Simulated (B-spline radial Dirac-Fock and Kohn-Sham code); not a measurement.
## Two-hole binding energies of Cm⁶⁺

System: Cm⁶⁺, configuration 1s2 2s2 2p6 3s2 3p6 3d10 4s2 4p6 4d10 4f14 5s2 5p6 5d10 5f4 6s2 6p6.

The run's input, task.json:

```json
{"items": [{
  "Z": 96,
  "q": 6,
  "cfg": [[1, 0, 2], [2, 0, 2], [2, 1, 6], [3, 0, 2], [3, 1, 6], [3, 2, 10], [4, 0, 2], [4, 1, 6], [4, 2, 10], [4, 3, 14], [5, 0, 2], [5, 1, 6], [5, 2, 10], [5, 3, 4], [6, 0, 2], [6, 1, 6]],
  "A": 247,
  "rrms": 5.8153,
  "do": ["binding", "quiet", "double"]
}]}
```

Launch: `python xray_run.py task.json out`

These are calculated numbers from a B-spline atomic structure program; the model is Dirac-Fock energy differences between relaxed states, corrected for Breit and QED terms. U is the two-hole binding energy less the two single-hole energies, the effective repulsion of the holes after relaxation. Each two-hole energy is an average over J within one jj subconfiguration.

```
          holes  E(a) (eV)  E(b) (eV)  E(ab) (eV)  U (eV)
   1s⁻¹ 3p3/2⁻¹   128322.3     4942.1    133426.1   161.7
   1s⁻¹ 3d3/2⁻¹   128322.3     4322.1    132801.5   157.1
   1s⁻¹ 3d5/2⁻¹   128322.3     4107.2    132575.6   146.1
           2s⁻²    24626.0    24626.0     49603.5   351.6
        2p1/2⁻²    23745.9    23745.9     47961.8   470.0
2p1/2⁻¹ 2p3/2⁻¹    23745.9    19063.9     43174.0   364.2
   2s⁻¹ 3p1/2⁻¹    24626.0     6042.0     30824.2   156.3
   2p1/2⁻¹ 3s⁻¹    23745.9     6440.8     30335.3   148.7
   2p3/2⁻¹ 3s⁻¹    19063.9     6440.8     25646.2   141.6
3d3/2⁻¹ 3d5/2⁻¹     4322.1     4107.2           ?       ?
        3d5/2⁻²     4107.2     4107.2      8324.5   110.1
        4d5/2⁻²      965.3      965.3      1974.5    43.9
        4f5/2⁻²      582.7      582.7      1211.4    46.0
5d3/2⁻¹ 5d5/2⁻¹      219.0      207.8       450.0    23.3
```

Problem. Give the missing two-hole energy and U.

Solution. E(ab) = 8543.0 eV and U = 113.6 eV.
